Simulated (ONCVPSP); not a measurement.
## neptunium ONCV: all-electron and pseudo phase curves

* Element: neptunium
* Generator: ONCVPSP 4.0.1
* Type: optimised norm-conserving Vanderbilt (ONCV)
* Functional: PBE
* Relativity: fully relativistic
* Frozen core: [Xe] 4f14 5d10
* Valence charge: 15
* Reference configuration: 5f4 6s2 6p6 6d1 7s1.75 7p0.25
* Partial waves: 6s+7s: rc 2.40 bohr, ncon 4, nbas 8, qcut 4.9 1/bohr, 2 projectors; 6p+7p: rc 3.30 bohr, ncon 5, nbas 8, qcut 3.3 1/bohr, 2 projectors; 6d: rc 2.55 bohr, ncon 4, nbas 7, qcut 4 1/bohr, 2 projectors, debl 0.5 Ha; 5f: rc 1.70 bohr, ncon 4, nbas 9, qcut 8.9 1/bohr, 2 projectors, debl 2.6 Ha
* Local potential: polynomial inside 1.30 bohr (lpopt 2, dvloc0 0 Ha)
* Core correction: none

Open shells are filled in proportion to 2j + 1.

The phase is arctan(r·R′/R) of the radial function R(r), unwrapped; energies in Ha, scanned from -3 to 5 Ha. A pole is an energy at which the radial function vanishes at the test radius. The pseudo phase is shifted by a multiple of π to meet the all-electron one at the reference energy, and phase errors are pseudo minus all-electron; the curves can meet again beyond the range given. Levels narrower than the energy grid can be missing from the lists of poles.

Task: For each channel, where are the poles, and over which energies does the pseudopotential scatter like the atom?

Result:

```
channel  radius (bohr)  reference energy (Ha)  poles, all-electron      poles, pseudo  unbroken range about the reference energy with phases within 0.05 rad  phase error 1 Ha above the reference energy (rad)
      s           2.43                  -0.17          -1.68, 2.98  -1.68, 1.78, 3.13                                                              below 1.7                                             -0.007
   p3/2           3.34                  -0.04    -0.74, 1.52, 4.93  -0.74, 1.47, 2.62                                                              below 1.9                                             -0.003
   p1/2           3.34                  -0.07    -1.14, 1.15, 4.38  -1.14, 1.15, 4.33                                                        the whole range                                             +0.000
   d5/2           2.58                  -0.09                 0.91         0.91, 4.02                                                              below 2.2                                             -0.000
   d3/2           2.58                  -0.11                 0.80         0.80, 4.17                                                              below 2.2                                             -0.000
   f7/2           1.73                  -0.15                 0.62               0.62                                                        the whole range                                             +0.000
   f5/2           1.73                  -0.19                 0.54               0.54                                                        the whole range                                             +0.000
```

Note: no bound ghost flagged; GHOST(+) flagged for s at 48.3 eV.

Phases in the d3/2 channel:

```
E (Ha)  all-electron  pseudo
 -2.98         1.370   1.370
 -2.76         1.359   1.359
 -2.54         1.346   1.346
 -2.32         1.331   1.331
 -2.10         1.313   1.312
 -1.88         1.289   1.289
 -1.66         1.260   1.259
 -1.44         1.219   1.219
 -1.22         1.161   1.160
 -1.00         1.069   1.069
 -0.78         0.905   0.905
 -0.56         0.554   0.554
 -0.34        -0.194  -0.195
 -0.12        -0.909  -0.909
  0.10        -1.237  -1.237
  0.32        -1.397  -1.397
  0.54        -1.493  -1.493
  0.76        -1.561  -1.561
  0.98        -1.616  -1.617
  1.20        -1.668  -1.669
  1.42        -1.724  -1.725
  1.64        -1.792  -1.796
  1.86        -1.890  -1.899
  2.08        -2.058  -2.088
  2.30        -2.422  -2.542
  2.52        -3.235  -3.503
  2.74        -3.962  -4.126
  2.96        -4.269  -4.368
  3.18        -4.413  -4.487
  3.40        -4.495  -4.559
  3.62        -4.549  -4.611
  3.84        -4.588  -4.653
  4.06        -4.617  -4.692
  4.28        -4.641  -4.734
  4.50        -4.662  -4.787
  4.72        -4.679  -4.881
  4.94        -4.696  -5.163
```

The phases are scanned on a grid, which can step over a narrow ghost, so a range of agreement may be shorter than given.

The ONCVPSP run behind this took 10 s of wall time on one thread (processor not recorded).
